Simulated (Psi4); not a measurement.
C$_{2}$H$_{3}$S, doublet, geometry from GFN2-xTB, with bond 5-3 at 1.6 times its length; HF/def2-SV(P) in Psi4 1.11.

The Psi4 input:
```
memory 2 GB

molecule {
0 2
C     0.05294100   -0.72357840   -0.77568242
S    -0.04899591   -0.07457410    0.80861060
C    -0.03531601    0.72953333   -0.83481913
H     0.83595114   -1.37166937   -1.11628781
H     1.34472527    1.72488989   -1.19517406
H    -0.98497645    1.17749431   -1.09843144
}

set {
  basis def2-sv(p)
  reference uhf
  d_convergence 1e-8
}

energy('scf')
print_variables()
```

### Question
What does Psi4 print? Leave out banner, timings and long lists.

### Answer

```
   => Loading Basis Set <=

    Name: DEF2-SV(P)
    Role: ORBITAL
    Keyword: BASIS

         ---------------------------------------------------------
                                   SCF
               by Justin Turney, Rob Parrish, Andy Simmonett
                          and Daniel G. A. Smith
                              UHF Reference
         ---------------------------------------------------------

  ==> Geometry <==

    Molecular point group: c1
    Full point group: C1

    Geometry (in Angstrom), charge = 0, multiplicity = 2:

       Center              X                  Y                   Z               Mass
    ------------   -----------------  -----------------  -----------------  -----------------
         C            0.055482623911    -0.710524252717    -0.828065377966    12.000000000000
         S           -0.046454286089    -0.061519952717     0.756227642034    31.972071174400
         C           -0.032774386089     0.742587477283    -0.887202087966    12.000000000000
         H            0.838492763911    -1.358615222717    -1.168670767966     1.007825032230
         H            1.347266893911     1.737944037283    -1.247557017966     1.007825032230
         H           -0.982434826089     1.190548457283    -1.150814397966     1.007825032230

  Running in c1 symmetry.

  Rotational constants: A =      0.77599  B =      0.37783  C =      0.28260 [cm^-1]
  Rotational constants: A =  23263.48565  B =  11327.11156  C =   8472.09989 [MHz]
  Nuclear repulsion =   92.342135893407900

  Charge       = 0
  Multiplicity = 2
  Electrons    = 31
  Nalpha       = 16
  Nbeta        = 15

  ==> Algorithm <==

  SCF Algorithm Type is DF.
  DIIS enabled.
  MOM disabled.
  Fractional occupation disabled.
  Guess Type is SAD.
  Energy threshold   = 1.00e-06
  Density threshold  = 1.00e-08
  Integral threshold = 1.00e-12

  ==> Primary Basis <==

  Basis Set: DEF2-SV(P)
    Blend: DEF2-SV(P)
    Number of shells: 26
    Number of basis functions: 52
    Number of Cartesian functions: 55
    Spherical Harmonics?: true
    Max angular momentum: 2

   => Loading Basis Set <=

    Name: (DEF2-SV(P) AUX)
    Role: JKFIT
    Keyword: DF_BASIS_SCF

  ==> Integral Setup <==

  SCF_SUBTYPE=INCORE selected. In-core MEM_DF algorithm will be used.
  Using in-core AOs.

  ==> MemDFJK: Density-Fitted J/K Matrices <==

    J tasked:                   Yes
    K tasked:                   Yes
    wK tasked:                   No
[...]
   @DF-UHF iter  29:  -474.62567995229648    6.42331e-12   1.14817e-08 DIIS
   @DF-UHF iter  30:  -474.62567995229273    3.75167e-12   8.32880e-09 DIIS
  Energy and wave function converged.

  ==> Post-Iterations <==

   @Spin Contamination Metric:   2.743375627E-02
   @S^2 Expected:                7.500000000E-01
   @S^2 Observed:                7.774337563E-01
   @S   Expected:                5.000000000E-01
   @S   Observed:                5.000000000E-01

    Orbital Energies [Eh]
    ---------------------

    Alpha Occupied:

[...]
      16A     -0.343517

    Alpha Virtual:

[...]
    Beta Occupied:

[...]
    Beta Virtual:

[...]
      52A      2.901497

    Final Occupation by Irrep:
              A
    DOCC [    15 ]
    SOCC [     1 ]
    NA   [    16 ]
    NB   [    15 ]

  @DF-UHF Final Energy:  -474.62567995229273

   => Energetics <=

    Nuclear Repulsion Energy =             92.3421358934078995
    One-Electron Energy =                -836.0574771516328383
    Two-Electron Energy =                 269.0896613059322249
    Total Energy =                       -474.6256799522927281

  UHF NO Occupations:
  HONO-2 :   14  A 1.9979735
  HONO-1 :   15  A 1.9907263
  HONO-0 :   16  A 1.0000000
  LUNO+0 :   17  A 0.0092737
  LUNO+1 :   18  A 0.0020265
  LUNO+2 :   19  A 0.0012031
  LUNO+3 :   20  A 0.0005023

Computation Completed

Properties will be evaluated at   0.000000,   0.000000,   0.000000 [a0]

Properties computed using the SCF density matrix

 Multipole Moments:

 ------------------------------------------------------------------------------------
     Multipole            Electronic (a.u.)      Nuclear  (a.u.)        Total (a.u.)
 ------------------------------------------------------------------------------------

 L = 1.  Multiply by 2.5417464519 to convert [e a0] to [Debye]
 Dipole X            :         -1.0797679            1.1268544            0.0470865
 Dipole Y            :         -1.5004050            1.4700886           -0.0303164
 Dipole Z            :          2.9307664           -3.3240371           -0.3932707
 Magnitude           :                                                    0.3972380

 ------------------------------------------------------------------------------------

  Variable Map:
  ----------------------------------------------------------------------------
[...]
  Array Variable Map:
  ----------------------------------------------------------------------------
[...]
[...]
```
